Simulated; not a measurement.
Db I, configuration [Rn] 5f14 6d5 (not the ground configuration).

Calculated with a radial shooting solver on a logarithmic mesh with Libxc functionals: Dirac Kohn-Sham, exchange-only B88, spin-unpolarised, spherical densities, point nucleus; open shells fill j = l - 1/2 first.

Energy parts (eV):
part                   energy
total             -1082702.60
kinetic            1466983.75
electron-nucleus  -2927176.04
Hartree             394207.08
exchange            -16717.39

Orbitals (lengths in bohr, moments of r in powers of bohr; r(max) is where P^2 peaks):
orbital	occ.	eigenvalue (eV)	r(max)	<r^4>	<r^2>	<r>	small-component weight
1s1/2	2	-161824.0	0.006165	9.200e-08	0.0001742	0.01100	1.76e-01
2s1/2	2	-31880.96	0.03895	0.00001157	0.002509	0.04529	4.28e-02
2p1/2	2	-30833.71	0.02651	6.327e-06	0.001671	0.03589	4.29e-02
2p3/2	4	-23238.49	0.03734	0.00001576	0.002825	0.04810	3.38e-02
3s1/2	2	-8370.127	0.1112	0.0004138	0.01643	0.1191	1.49e-02
3p1/2	2	-7901.401	0.1021	0.0003426	0.01456	0.1110	1.49e-02
3p3/2	4	-6091.463	0.1232	0.0006627	0.02056	0.1328	1.22e-02
3d3/2	4	-5403.972	0.09369	0.0004049	0.01516	0.1136	1.21e-02
3d5/2	6	-5072.108	0.09903	0.0004823	0.01671	0.1197	1.15e-02
4s1/2	2	-2291.985	0.2464	0.007925	0.07442	0.2564	5.69e-03
4p1/2	2	-2074.428	0.2416	0.007826	0.07311	0.2530	5.57e-03
4p3/2	4	-1572.426	0.2810	0.01392	0.09805	0.2937	4.54e-03
4d3/2	4	-1244.904	0.2672	0.01357	0.09434	0.2862	4.32e-03
4d5/2	6	-1159.027	0.2777	0.01569	0.1017	0.2975	4.09e-03
4f5/2	6	-727.6373	0.2295	0.01374	0.08963	0.2782	3.74e-03
4f7/2	8	-703.1139	0.2340	0.01471	0.09293	0.2835	3.65e-03
5s1/2	2	-546.8826	0.4964	0.1227	0.2968	0.5149	2.05e-03
5p1/2	2	-454.9546	0.5048	0.1392	0.3136	0.5281	1.94e-03
5p3/2	4	-319.1149	0.5815	0.2508	0.4205	0.6119	1.53e-03
5d3/2	4	-188.5857	0.6089	0.3637	0.4942	0.6598	1.30e-03
5d5/2	6	-168.8728	0.6319	0.4291	0.5361	0.6871	1.21e-03
5f5/2	6	-21.6558	0.7160	1.783	0.9532	0.8920	7.44e-04
5f7/2	8	-18.3351	0.7311	2.083	1.018	0.9199	7.07e-04
6s1/2	2	-80.5528	1.022	2.752	1.384	1.113	5.24e-04
6p1/2	2	-51.7072	1.096	4.255	1.689	1.225	4.29e-04
6p3/2	4	-29.2987	1.315	10.12	2.566	1.507	2.81e-04
6d3/2	4	-1.9018	1.821	209.5	9.170	2.694	9.19e-05
6d5/2	1	-1.0067	1.992	519.9	13.43	3.194	6.85e-05

The highest occupied level is 6d5/2 at -1.007 eV. The density falls to 0.001 e/bohr^3 at r = 4.92 bohr.

The calculation behind this needed 0.32 s on one thread of Arm Neoverse N1. The host was shared with other jobs.
